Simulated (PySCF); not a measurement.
Job file and geometry (Å, from GFN2-xTB) of an NMR shielding run on `C=C[C@]1(BBr)C[C@H](C)C1`, C7H12BBr, GIAO PBE0/pcSseg-1 NMR shielding, non-relativistic, gas phase (PySCF); density fitting, a coarse starting grid and PySCF grid level 2 are the driver's defaults:

```
$ OMP_NUM_THREADS=1 python probes_run.py task.json out

{"job": {"kind": "nmr", "xc": "PBE0", "basis": "pcSseg-1"}, "charge": 0, "multiplicity": 1}
C      2.394123    -1.304157     0.198989
C      1.609829    -0.660266    -0.650486
C      0.611711     0.399569    -0.253227
B      1.536844     1.674116    -0.291254
Br     2.413491     2.247584     1.247805
C     -0.227643     0.104182     1.012216
C     -1.509789     0.389066     0.211756
C     -2.605639    -0.656765     0.298702
C     -0.688866     0.408824    -1.090038
H      3.080701    -2.065384    -0.129756
H      2.377153    -1.103399     1.257973
H      1.662062    -0.862757    -1.712933
H      1.751319     2.245182    -1.292706
H     -0.154689    -0.935326     1.328587
H     -0.046715     0.746942     1.872820
H     -1.921093     1.374097     0.444277
H     -3.410375    -0.422942    -0.395538
H     -2.213671    -1.642087     0.053203
H     -3.017651    -0.692184     1.305192
H     -0.833037     1.272052    -1.738527
H     -0.816983    -0.499403    -1.677529
```

Q: Write the output of this run.

A: 
```
coarse grid: 78440 points
cycle   1  E = -2871.9155719974  dE = -8.869e-02  |g| = 7.951e-01  |ddm| = 4.204e+00
cycle   2  E = -2871.9122838314  dE =  3.288e-03  |g| = 5.692e-01  |ddm| = 8.492e-01
cycle   3  E = -2871.9666322430  dE = -5.435e-02  |g| = 1.538e-01  |ddm| = 6.179e-01
cycle   4  E = -2871.9723933972  dE = -5.761e-03  |g| = 3.223e-02  |ddm| = 1.895e-01
cycle   5  E = -2871.9725920415  dE = -1.986e-04  |g| = 1.072e-02  |ddm| = 3.854e-02
cycle   6  E = -2871.9726199363  dE = -2.789e-05  |g| = 2.854e-03  |ddm| = 1.203e-02
cycle   7  E = -2871.9726216312  dE = -1.695e-06  |g| = 1.189e-03  |ddm| = 3.369e-03
final grid: 167208 points
cycle   8  E = -2871.9726248009  dE =  4.580e-07  |g| = 1.960e-03  |ddm| = 4.399e-03
cycle   9  E = -2871.9726227726  dE =  2.028e-06  |g| = 3.424e-03  |ddm| = 4.898e-03
cycle  10  E = -2871.9726257742  dE = -3.002e-06  |g| = 2.223e-04  |ddm| = 3.115e-03
cycle  11  E = -2871.9726257866  dE = -1.240e-08  |g| = 1.726e-05  |ddm| = 2.257e-04
cycle  12  E = -2871.9726257867  dE = -5.912e-11  |g| = 8.556e-06  |ddm| = 2.909e-05
converged SCF energy = -2871.9726257867

GIAO shielding tensors (ppm)
atom      isotropic    diamagn.    paramagn.     s11        s22        s33       span
  0 C       56.668     255.107    -198.439    -59.490     59.845    169.650    229.140
  1 C       37.838     254.288    -216.450    -78.622     51.641    140.494    219.116
  2 C      139.621     253.728    -114.107    112.496    142.888    163.479     50.983
  3 B       25.874     191.211    -165.337    -26.766      2.681    101.706    128.473
  4 Br    2192.536    3124.686    -932.150   1527.276   2201.415   2848.918   1321.643
  5 C      139.978     248.874    -108.896    112.731    134.912    172.290     59.559
  6 C      159.078     252.278     -93.200    150.992    161.901    164.340     13.348
  7 C      161.180     245.512     -84.332    144.885    153.146    185.508     40.623
  8 C      144.043     248.725    -104.683    123.847    138.676    169.605     45.758
  9 H       26.039      28.658      -2.619     23.237     25.454     29.426      6.189
 10 H       26.143      32.667      -6.524     21.167     25.849     31.413     10.246
 11 H       25.690      31.687      -5.997     23.906     24.775     28.390      4.485
 12 H       24.459      29.078      -4.620     22.349     23.750     27.277      4.928
 13 H       29.813      33.646      -3.833     26.829     30.393     32.218      5.389
 14 H       28.354      33.107      -4.754     24.487     28.519     32.055      7.569
 15 H       29.640      32.718      -3.077     25.617     29.461     33.844      8.227
 16 H       30.435      28.351       2.084     26.074     27.563     37.669     11.595
 17 H       30.811      30.193       0.619     27.107     30.235     35.092      7.985
 18 H       30.452      28.662       1.790     25.985     27.837     37.534     11.550
 19 H       28.921      32.199      -3.278     25.835     26.817     34.112      8.277
 20 H       29.857      32.724      -2.868     26.611     29.350     33.609      6.998
```

Relativistic effects, spin–orbit coupling among them, are left out; they matter for Br and for the light atoms bonded to it.

Size and cost of the density-fitted run: 237 basis functions, 2.2 min wall time on 1 thread of an Arm Neoverse N1, shared host; peak memory 1.1 GiB.
